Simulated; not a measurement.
`CC(=N)C[SeH]` + `CBC` → `CBC[SeH]` + `CC(C)=N`  (formal exchange of groups at the Se–C bond)

Computed with an electronic-structure code on PBE0-D4/def2-TZVP structures; ΔE is electronic, products minus reactants. CBS: MP2 limit from def2 TZ/QZ plus the TZ coupled-cluster correction, frozen cores. DFT in def2-TZVPP. For Se outer-core shells are correlated without core-valence functions, which leaves a few kJ/mol of doubt a bond. Scalar relativity is left out up to krypton. One conformer a species, not always the lowest. Close contacts that the SMILES don't draw, and that count in the energies: Se···B 2.35 Å in `CBC[SeH]`.

| species | BLYP-D4 energy (Eh) |
| --- | --- |
| `CC(=N)C[SeH]` | -2574.86634 |
| `CBC` | -105.25058 |
| `CBC[SeH]` | -2506.85013 |
| `CC(C)=N` | -173.27441 |

Q: Work out ΔE.

A: ΔE = (-2506.85013) + (-173.27441) − (-2574.86634) − (-105.25058) = -0.00762 Eh = -20.0 kJ/mol. CCSD(T)/CBS gives -23.9 kJ/mol.

Q: What do rigid-rotor, harmonic-oscillator terms from PBE0-D4/def2-TZVP frequencies (298.15 K, 1 bar) make of the CCSD(T)/CBS value? (An estimate is asked.)

A: the program gave: ΔZPE = +5.4 kJ/mol, ΔH = -20.7 kJ/mol, ΔS = -14 J/(mol·K), ΔG = -16.4 kJ/mol.

Largest T1 diagnostic among the species: 0.011.

Leaving LDA and LC-ωPBE aside and taking each functional with its dispersion term where it has one, the values, not all of them listed here, spread over 14.5 kJ/mol, from PBE-D4 to BHLYP-D4. LDA lies −4.8 kJ/mol from PBE without D4. In def2-TZVPP, CCSD(T) changes the Hartree–Fock value by −21.1 kJ/mol (the triples alone add −3.8 kJ/mol) and MP2 changes it by −23.9 kJ/mol.

Wall times of runs on species here (10 to 12 atoms): BLYP-D4/def2-TZVPP single point (4 runs), 1.9 to 5.5 s each; PBE-D4/def2-TZVPP single point (4 runs), 2.2 to 7 s each; PBE0-D4/def2-TZVP relaxation (4 runs), 21 to 42 s each; CCSD(T)/def2-TZVPP single point (4 runs), 39 s to 5.8 min each. They ran on 2 to 4 threads of various Arm Neoverse and Intel Xeon processors (where recorded). Some hosts were shared, and the program was a development build.
